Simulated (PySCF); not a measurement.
C3H8GaN.
Cartesian coordinates in Å at the GFN2-xTB level; atoms count from 1:
```
atom  x, y, z in Å
C1     2.9969   -0.4352   -0.1141
C2     1.6380   -0.0222    0.1804
C3     0.4933    0.3055    0.4102
Ga4   -1.2783    0.9381    0.8875
N5    -2.4451   -0.3278   -0.4034
H6     3.5073   -0.7192    0.8066
H7     2.9941   -1.2893   -0.7924
H8     3.5431    0.3842   -0.5820
H9    -1.7173    2.3141    0.3415
H10   -1.8567    0.4958    2.2491
H11   -3.4481   -0.1674   -0.3237
H12   -2.2597   -1.3057   -0.1829
H13   -2.1721   -0.1704   -1.3729
```

The closed-shell SCF was solved with PySCF and density fitting under several settings on one GFN2-xTB geometry (grid level 2 and gas phase unless stated).

```json
{"settings": "LC-wPBE/6-31G, grid level 1, start guess atom", "basis functions": "79", "SCF cycles": "11", "E (Eh)": "-2097.9452", "HOMO (eV)": "-9.15", "LUMO (eV)": "2.19", "dipole (D)": "5.40"}
{"settings": "BP86/6-311G**, fitting basis def2-qzvpp-jkfit", "basis functions": "164", "SCF cycles": "12", "E (Eh)": "-2098.9732", "HOMO (eV)": "-5.52", "LUMO (eV)": "-0.95", "dipole (D)": "4.95"}
```

Q: Estimate the row for these settings: LDA/def2-SVP.

A: 
| settings | basis functions | SCF cycles | E (Eh) | HOMO (eV) | LUMO (eV) | dipole (D) |
| --- | --- | --- | --- | --- | --- | --- |
| LDA/def2-SVP | 128 | 13 | -2093.7254 | -5.44 | -0.83 | 5.12 |

Q: Over all rows, what range does the HOMO–LUMO gap span?

A: From 4.57 eV (BP86/6-311G**, fitting basis def2-qzvpp-jkfit) to 11.34 eV (LC-wPBE/6-31G, grid level 1, start guess atom). The functional of the narrowest has no exact exchange, that of the widest range-separated exact exchange.

Q: And the dipole moment?

A: From 4.95 D (BP86/6-311G**, fitting basis def2-qzvpp-jkfit) to 5.40 D (LC-wPBE/6-31G, grid level 1, start guess atom); the largest is 1.09 times the smallest, and the median is 5.12 D.

Whole jobs, the steps after the SCF included, on one thread, Intel Xeon Platinum 8488C (x86_64) (shared host):

```json
{"settings": "LC-wPBE/6-31G, grid level 1, start guess atom", "work after the SCF": "25 singlets by full TDDFT, 2 Tamm–Dancoff triplets, polarisability", "wall time": "14 s", "peak memory": "0.35 GiB"}
{"settings": "BP86/6-311G**, fitting basis def2-qzvpp-jkfit", "work after the SCF": "shieldings, charges and field gradients", "wall time": "23 s", "peak memory": "0.66 GiB"}
{"settings": "LDA/def2-SVP", "work after the SCF": "shieldings", "wall time": "11 s", "peak memory": "0.65 GiB"}
```

Cycle counts include a coarse-grid stage where the run had one. All basis functions are spherical, in the Pople sets too.
